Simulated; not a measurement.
Es I, configuration [Rn] 5f11 7s2.

Method: Dirac Kohn-Sham, RPBE, spin-unpolarised, spherical densities, finite nucleus; open shells fill j = l - 1/2 first; Fermi nuclear charge, rms radius 5.85 fm (estimated from 0.836 A^(1/3) + 0.57 fm); computed with a radial shooting solver on a logarithmic mesh with Libxc functionals.

Energy parts (eV):
part                       energy
total                  -924385.42
kinetic                1181391.57
electron-nucleus      -2432104.73
Hartree                 341318.21
exchange-correlation    -14990.47

Orbitals (lengths in bohr, moments of r in powers of bohr; <r^-3> diverges for s and p1/2; r(max) is where P^2 peaks; r(90%) holds 90 % of the orbital's charge):
| orbital | occ. | eigenvalue (eV) | <r^-3> | r(90%) | <r^2> | r(max) | small-component weight |
|---|---|---|---|---|---|---|---|
| 1s1/2 | 2 | -138590.4 | - | 0.0228 | 0.0002116 | 0.007066 | 1.51e-01 |
| 2s1/2 | 2 | -26632.86 | - | 0.0801 | 0.003075 | 0.04325 | 3.62e-02 |
| 2p1/2 | 2 | -25784.21 | - | 0.0689 | 0.002077 | 0.03013 | 3.65e-02 |
| 2p3/2 | 4 | -20235.57 | 46280 | 0.0838 | 0.003233 | 0.04002 | 2.98e-02 |
| 3s1/2 | 2 | -6875.758 | - | 0.195 | 0.01996 | 0.1226 | 1.26e-02 |
| 3p1/2 | 2 | -6479.439 | - | 0.187 | 0.01776 | 0.1129 | 1.26e-02 |
| 3p3/2 | 4 | -5176.552 | 11860 | 0.214 | 0.02379 | 0.1323 | 1.06e-02 |
| 3d3/2 | 4 | -4551.277 | 2127 | 0.191 | 0.01768 | 0.1011 | 1.05e-02 |
| 3d5/2 | 6 | -4298.968 | 1562 | 0.198 | 0.01926 | 0.1062 | 1.00e-02 |
| 4s1/2 | 2 | -1822.886 | - | 0.407 | 0.09116 | 0.2720 | 4.70e-03 |
| 4p1/2 | 2 | -1638.430 | - | 0.407 | 0.08997 | 0.2671 | 4.60e-03 |
| 4p3/2 | 4 | -1286.399 | 3260 | 0.461 | 0.1158 | 0.3039 | 3.84e-03 |
| 4d3/2 | 4 | -994.5089 | 557.5 | 0.463 | 0.1130 | 0.2906 | 3.63e-03 |
| 4d5/2 | 6 | -931.6457 | 397.4 | 0.478 | 0.1209 | 0.3008 | 3.45e-03 |
| 4f5/2 | 6 | -547.0624 | 102.5 | 0.473 | 0.1100 | 0.2516 | 3.11e-03 |
| 4f7/2 | 8 | -529.7163 | 94.95 | 0.480 | 0.1137 | 0.2560 | 3.04e-03 |
| 5s1/2 | 2 | -415.7361 | - | 0.816 | 0.3748 | 0.5546 | 1.62e-03 |
| 5p1/2 | 2 | -339.9296 | - | 0.848 | 0.4000 | 0.5661 | 1.51e-03 |
| 5p3/2 | 4 | -249.7543 | 829.9 | 0.963 | 0.5156 | 0.6397 | 1.23e-03 |
| 5d3/2 | 4 | -138.6291 | 121.2 | 1.08 | 0.6271 | 0.6785 | 1.01e-03 |
| 5d5/2 | 6 | -125.2591 | 84.66 | 1.12 | 0.6752 | 0.7017 | 9.51e-04 |
| 6s1/2 | 2 | -57.4638 | - | 1.83 | 1.838 | 1.167 | 3.87e-04 |
| 6p1/2 | 2 | -35.1155 | - | 2.07 | 2.314 | 1.266 | 3.07e-04 |
| 6p3/2 | 4 | -21.4236 | 115.1 | 2.51 | 3.350 | 1.485 | 2.10e-04 |
| 5f5/2 | 6 | -5.2602 | 11.13 | 1.85 | 1.639 | 0.8401 | 4.88e-04 |
| 7s1/2 | 2 | -3.9252 | - | 5.88 | 17.73 | 3.271 | 3.51e-05 |
| 5f7/2 | 5 | -3.4873 | 9.849 | 1.96 | 1.828 | 0.8582 | 4.58e-04 |

The highest occupied level is 5f7/2 at -3.487 eV. The density falls to 0.001 e/bohr^3 at r = 5.05 bohr.

The calculation behind this took 0.2 s on one thread (processor not recorded).
